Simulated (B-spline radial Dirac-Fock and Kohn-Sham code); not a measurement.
**Th⁷⁷⁺: scattering cross sections and density moments**

System: thorium as Th⁷⁷⁺, [Ne] 3s2 3p1.

These are calculated numbers from a radial finite-basis atomic code; the model is Dirac-Fock densities.

```
Sum of ⟨r⟩                          : 0.8867 bohr
Sum of ⟨r²⟩                         : 0.09857 bohr²
Sum of ⟨1/r⟩                        : 479.78 per bohr
Langevin diamagnetic susceptibility : -0.0781 × 10⁻⁶ cm³/mol
Lamb shielding (α²/3)Σ⟨1/r⟩         : 8516 ppm
```

Coherent scattering is the Thomson cross section weighted by f₀², without anomalous dispersion; incoherent scattering is Klein-Nishina weighted by S. The Lamb formula is the non-relativistic shielding expression. Electron correlation is left out. A dash stands where the photon energy is too low for the impulse approximation behind that column.

```
hν (keV)  coherent (b)  incoherent (b)  incoherent per electron (b)
       1         112.4               –                            –
       5         111.4               –                            –
  8.0478         109.8               –                            –
      10         108.5               –                            –
      30         85.41               –                            –
      50         61.93           2.044                        0.157
     200         11.18           3.698                        0.284
     500         2.434           3.305                        0.254
```

Incoherent scattering overtakes coherent scattering between 200 and 500 keV.
